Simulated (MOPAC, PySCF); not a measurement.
Protons, H atoms and electrons added to or taken from N[SiH3]. All species are isolated molecules in the gas phase. One relaxed conformer stands for each flexible species; it need not be the lowest. Strings in code marks are SMILES.

Quantity: electronic energy of isomers of H4NSi (charge -1) relative to `[NH-][SiH3]`, in eV. Semi-empirical values (MOPAC) are differences of heats of formation. Levels without diffuse functions put anions too high.

Level 1: PBE-D3(BJ)/def2-TZVPD // B3LYP-D3(BJ)/def2-TZVPD (PySCF)
Level 2: B3LYP/6-31G* // B3LYP-D3(BJ)/def2-TZVPD (PySCF)
Level 3: PBE/6-31G* // B3LYP-D3(BJ)/def2-TZVPD (PySCF)
Level 4: PM3 // B3LYP-D3(BJ)/def2-TZVPD (MOPAC)

```
species                                                        level 2  level 3  level 4
-------------------------------------------------------------  -------  -------  -------
`N[SiH2-]` (H–N–Si–H torsion 169°) (not the most acidic site)   -0.081   -0.103    -1.54
```

### Question
What does level 1 give for each?

### Answer

- `N[SiH2-]` (H–N–Si–H torsion 169°) (not the most acidic site): 0.094
